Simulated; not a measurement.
Q: The table gives one normalised radial function P(r) = r R(r) of Es98+ in 1s1 (r in bohr). All-electron calculation, scalar-relativistic Kohn-Sham, PBE, spin-polarised, spherical densities, finite nucleus; open shells are filled with parallel spins first (spin-orbit coupling, left out, can overturn this in heavy ions); Fermi nuclear charge, rms radius 5.85 fm (estimated from 0.836 A^(1/3) + 0.57 fm). Program: a radial shooting solver on a logarithmic mesh with Libxc functionals.

r,P
0.001133,4.0046
0.001217,4.1759
0.001308,4.3517
0.001406,4.5318
0.001511,4.7157
0.001637,4.9242
0.001759,5.1151
0.00189,5.3085
0.002031,5.5037
0.002183,5.7001
0.002346,5.8967
0.002521,6.0928
0.002709,6.2871
0.002911,6.4786
0.003129,6.6658
0.003362,6.8474
0.003642,7.0406
0.003914,7.2049
0.004207,7.3582
0.004521,7.4985
0.004858,7.6237
0.005221,7.7317
0.00561,7.8203
0.006029,7.8871
0.006479,7.9299
0.006963,7.9464
0.007543,7.9315
0.008106,7.8859
0.008711,7.8080
0.009362,7.6964
0.01006,7.5502
0.01081,7.3686
0.01162,7.1516
0.01249,6.8998
0.01342,6.6144
0.01442,6.2974
0.0155,5.9515
0.01679,5.5374
0.01804,5.1427
0.01939,4.7322
0.02083,4.3114
0.02239,3.8864
0.02406,3.4634
0.02586,3.0486
0.02779,2.6482
0.02986,2.2679
0.03209,1.9127
0.03477,1.5526
0.03736,1.2630
0.04015,1.0079
0.04315,0.7880
0.04637,0.6026
0.04983,0.4500

Which n and l does it have? It may be an empty orbital.

A: n = 1, l = 0: the number of nodes gives n - l - 1 = 0, the rise at small r (about r^(l+1), flatter next to the nucleus through relativity) gives l, and the extent must fit the shell. The curve is that of 1s up; the table hardly tells the two spins apart. 1s up: eigenvalue -156490 eV, 0 radial nodes, <r> = 0.0121 bohr, 90 % of the charge inside 0.0225 bohr.

Time and hardware: the run behind this took 0.03 s of wall time on one thread (processor not recorded).
